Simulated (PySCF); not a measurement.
SMILES N[SiH2]CC[Si](O)(O)O (GFN2-xTB optimised geometry):

```
19

Si     1.532    -1.556     0.000
O      1.035    -2.387    -1.310
O      3.163    -1.556     0.000
O      1.032    -2.380     1.313
C      0.836     0.215     0.000
C     -0.695     0.256    -0.002
Si    -1.366     2.027     0.083
N     -3.081     1.895     0.215
H      0.169    -2.781    -1.293
H      3.619    -1.457    -0.829
H      1.463    -2.220     2.147
H      1.202     0.766    -0.868
H      1.201     0.759     0.873
H     -1.057    -0.246    -0.902
H     -1.068    -0.325     0.843
H     -0.882     2.781    -1.090
H     -0.946     2.723     1.303
H     -3.571     1.255    -0.390
H     -3.619     2.739     0.320
```

Computed with PBE0/def2-SVP in PySCF.

Problem. What are the frontier orbital energies and the dipole moment?

Solution. HOMO-2 -8.89 eV, HOMO-1 -7.50 eV, HOMO -7.00 eV, LUMO 1.00 eV, LUMO+1 1.50 eV; dipole moment 1.44 D.

On the same geometry PBE/def2-SVP run with PySCF gives HOMO-2 -7.02 eV, HOMO-1 -6.08 eV, HOMO -5.49 eV, LUMO 0.13 eV, LUMO+1 0.61 eV; dipole moment 1.32 D.

Meta-Löwdin charges at PBE0/def2-SVP: Si1 1.40, O2 -0.72, O3 -0.72, O4 -0.72, C5 -0.45, C6 -0.41, Si7 0.74, N8 -0.69, H9 0.34, H10 0.34, H11 0.34, H12 0.10, H13 0.10, H14 0.09, H15 0.11, H16 -0.15, H17 -0.12, H18 0.21, H19 0.21.
